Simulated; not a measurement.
Two structures of C$_{2}$H$_{9}$AlO, closed shell, reached by relaxing down either side of one saddle point (PBE0-D4/def2-TZVP). Energies are electronic, without zero-point energy. Basis: def2-TZVPP and def2-QZVPP; cores frozen in the correlated methods. Extrapolation: Hartree–Fock as exp(−7.88 √X), correlation as X^−2.97. First:

Al1  (0.268, -0.330, -0.211)
C2  (0.672, 1.497, -0.774)
C3  (-1.506, -1.127, -0.299)
O4  (1.528, -1.383, 0.261)
H5  (-0.224, 0.662, 2.139)
H6  (0.177, 0.046, 2.292)
H7  (-0.160, 2.178, -0.570)
H8  (0.851, 1.539, -1.854)
H9  (1.563, 1.903, -0.287)
H10  (-1.562, -2.053, 0.278)
H11  (-2.278, -0.446, 0.072)
H12  (-1.774, -1.371, -1.333)
H13  (2.444, -1.114, 0.284)
(Å)

Second:

```
13
angstrom
Al 0.2056 -0.9844 0.7210
C 0.4771 1.8422 -0.3557
C -1.4907 -1.1192 -0.2150
O 1.5916 -1.5567 -0.0905
H 0.2658 1.6549 0.7012
H 0.3582 -0.5228 2.2349
H -0.4588 1.9423 -0.9028
H 1.0741 1.0370 -0.7907
H 1.0482 2.7679 -0.4224
H -1.9825 -2.0705 0.0150
H -2.1829 -0.3246 0.0765
H -1.3566 -1.0791 -1.2990
H 2.4504 -1.5868 0.3276
```

Which bonds change from the first to the second?

C₂H₇AlO ([CH3][Al]([CH3])[OH]) + H₂ → CH₅AlO ([CH3][AlH][OH]) + CH₄; bonds formed: Al1–H6, C2–H5; bonds broken: Al1–C2, H5–H6.

Give the saddle point's structure and its height above each. (An estimate is asked for; the value comes from the calculation.)

Computed: 136.4 kJ/mol above the first and 163.7 kJ/mol above the second (CCSD(T) at an estimated basis limit (MP2 extrapolated from triple and quadruple zeta, plus CCSD(T) − MP2 in triple zeta)).
Al1  (0.223, -0.511, 0.253)
C2  (0.527, 1.508, -0.341)
C3  (-1.539, -1.130, -0.258)
O4  (1.610, -1.473, 0.051)
H5  (0.378, 0.952, 1.030)
H6  (0.211, 0.279, 1.828)
H7  (-0.408, 2.027, -0.558)
H8  (0.949, 1.146, -1.290)
H9  (1.254, 2.227, 0.044)
H10  (-1.746, -2.125, 0.144)
H11  (-2.319, -0.454, 0.101)
H12  (-1.630, -1.193, -1.347)
H13  (2.491, -1.253, 0.344)
(Å)

No T1 diagnostic of these runs exceeds 0.011.

Labels in which every atom is bracketed show which atoms are joined, not bond orders.

For scale, one of the runs: CCSD(T)/def2-TZVPP, 261 basis functions, launched by `dft run in.yaml --threads 3 --pin off --events-out ev --progress --plain --max-ram 6092MiB`. The run took 3.3 min on 3 CPU threads of an Intel Xeon (shared host), with 2.5 GiB of host memory at its peak.
